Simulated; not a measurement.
One change: `BC(C)Br` becomes `B[CH](C)[GeH3]`.

PBE0-D4/def2-TZVP geometries, multiplicity 1.  `BC(C)Br` holds a close contact that its SMILES doesn't draw: Br···B 2.28 Å.

Scalar relativity is left out up to krypton. Spin–orbit coupling is left out; it splits and shifts lone-pair levels of the heavy atoms by tenths of an eV.

| property | `BC(C)Br` |
| --- | --- |
| LUMO energy (B3LYP/def2-TZVPP) / eV | -1.16 |
| HOMO energy (B3LYP/def2-TZVPP) / eV | -8.11 |
| size of the dipole moment (ωB97M-V/def2-TZVPP) / D | 1.97 |
| HOMO energy (PBE0/def2-TZVPP) / eV | -8.37 |
| HOMO–LUMO gap (PBE/def2-TZVPP) / eV | 5.16 |
| HOMO energy (PBE/def2-TZVPP) / eV | -7.08 |

Q: What does the change do to each property? (Best estimate.)

A: the program gave:
```tsv
property	`B[CH](C)[GeH3]`	shift
LUMO energy (B3LYP/def2-TZVPP) / eV	-1.13	0.03
HOMO energy (B3LYP/def2-TZVPP) / eV	-7.84	0.27
size of the dipole moment (ωB97M-V/def2-TZVPP) / D	1.18	-0.79
HOMO energy (PBE0/def2-TZVPP) / eV	-8.05	0.32
HOMO–LUMO gap (PBE/def2-TZVPP) / eV	5.03	-0.13
HOMO energy (PBE/def2-TZVPP) / eV	-6.89	0.19
```

Dipoles are sizes alone; their direction can turn.

B3LYP here is the variant with VWN-RPA as its local correlation; programs differ in this.

Positive LUMOs are unbound, so they and the gaps depend on the basis.

Wall-clock times of runs on species here (10 to 13 atoms): PBE0-D4/def2-TZVPP single point (2 runs), 2.8 to 3.6 s each; wB97M-V/def2-TZVPP single point (2 runs), 11 to 15 s each; PBE0-D4/def2-TZVP relaxation (2 runs), 23 to 43 s each. They ran on 4 threads of Arm Neoverse V1. The hosts were shared, so the times are rough. The program was a development build.
